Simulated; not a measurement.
Calculated with an electronic-structure code (gas phase, PBE0-D4/def2-TZVP geometries, no zero-point term in ΔE). CCSD(T)/CBS adds triple-zeta CCSD(T) − MP2 to the extrapolated MP2 energy (def2 sets, frozen cores). This one scheme is used for every species. Functionals use def2-TZVPP. HSE06 is defined as in plane-wave codes. Scalar relativity is left out up to krypton. One conformer a species, not always the lowest.

Reaction (substitution at a C–N bond): `C[NH][AlH2]` + `C[S][Zn][SH]` → `C[S][Zn][S]C` + `[NH2][AlH2]`

`C[NH][AlH2]`:

```xyz
9

C    -0.064   -1.169    0.511
N    -0.415   -0.070   -0.364
Al    0.310    1.539   -0.455
H     0.263   -2.056   -0.045
H    -0.898   -1.470    1.156
H     0.760   -0.874    1.164
H    -1.178   -0.308   -0.981
H    -0.284    2.549   -1.522
H     1.505    1.860    0.535
```

`C[S][Zn][SH]`:

Cartesian coordinates in Å:
```
C -1.592 0.566 0.218
S -0.344 0.144 1.480
Zn 1.414 -0.224 0.283
S 3.193 -0.570 -0.900
H -2.518 0.761 0.760
H -1.764 -0.258 -0.472
H -1.320 1.463 -0.335
H 2.930 -1.881 -1.034
```

`C[S][Zn][S]C`:

```xyz
11

C    -1.113    1.101   -2.404
S    -1.495    1.725   -0.733
Zn    0.123    0.912    0.446
S     1.745    0.126    1.640
C     1.064   -1.460    2.228
H    -0.154    1.471   -2.764
H    -1.127    0.012   -2.442
H    -1.897    1.479   -3.059
H     1.839   -1.916    2.845
H     0.175   -1.316    2.840
H     0.840   -2.135    1.403
```

`[NH2][AlH2]`:

Z-matrix (Å, degrees):
```
N
Al 1 1.766
H 1 1.007 2 124.9
H 1 1.007 2 124.9 3 180.0
H 2 1.583 1 117.9 3 -180.0
H 2 1.583 1 117.9 3 0.0
```

```csv
level,ΔE (kJ/mol)
r2SCAN-D4,-17.7
HSE06-D4,-15.8
PBE0,-15.2
RPA@PBE/def2-TZVPP,-10.3
MP2/def2-SVP,-4.9
CCSD(T)/def2-SVP,-0.3
SCS-MP2/def2-TZVPP,-15.4
HF/def2-QZVPP,-10.3
```

What does CCSD(T)/CBS give? (Estimate.)

Computed: -17.7 kJ/mol. The listed levels differ from it by 0.0, 1.9, 2.5, 7.4, 12.8, 17.4, 2.3, 7.4 kJ/mol.

What do rigid-rotor, harmonic-oscillator terms from PBE0-D4/def2-TZVP frequencies (298.15 K, 1 bar) make of the CCSD(T)/CBS value? (Best estimate.)

Computed: ΔZPE = +2.9 kJ/mol, ΔH = -13.7 kJ/mol, ΔS = -2 J/(mol·K), ΔG = -13.0 kJ/mol. Modes under 50 cm⁻¹ make the entropy rough.

Largest T1 diagnostic among the species: 0.014.

From BLYP to BHLYP (50 % exact exchange), in def2-TZVPP and without D4, ΔE moves by +3.2 kJ/mol. Leaving LDA and LC-ωPBE aside and taking each functional with its dispersion term where it has one, the values, not all of them listed here, spread over 4.7 kJ/mol, from r2SCAN-D4 to CAM-B3LYP-D4. LDA lies +5.7 kJ/mol from PBE without D4.

Wall-clock times of runs on species here (6 to 11 atoms): CCSD(T)/def2-SVP single point (2 runs), 0.87 to 1.5 s each on 2 threads; PBE0-D4/def2-TZVPP single point (4 runs), 1.5 to 8.5 s each on 2 to 4 threads, plus one NVIDIA H100 GPU for one of the runs; CAM-B3LYP-D4/def2-TZVPP single point (4 runs), 1.6 to 9.5 s each on 2 to 4 threads, plus one NVIDIA H100 GPU for one of the runs; MP2/def2-QZVPP single point, 12 s on 2 threads; PBE0-D4/def2-TZVP relaxation (4 runs), 10 to 59 s each on 2 to 4 threads, plus one NVIDIA H100 GPU for one of the runs; PBE0-D4/def2-TZVP vibrational analysis (4 runs), 46 to 90 s each on 2 to 4 threads, plus one NVIDIA H100 GPU for one of the runs. The processor was AMD EPYC 7R13 (where recorded). Some hosts and some GPUs were shared, and the program was a development build.
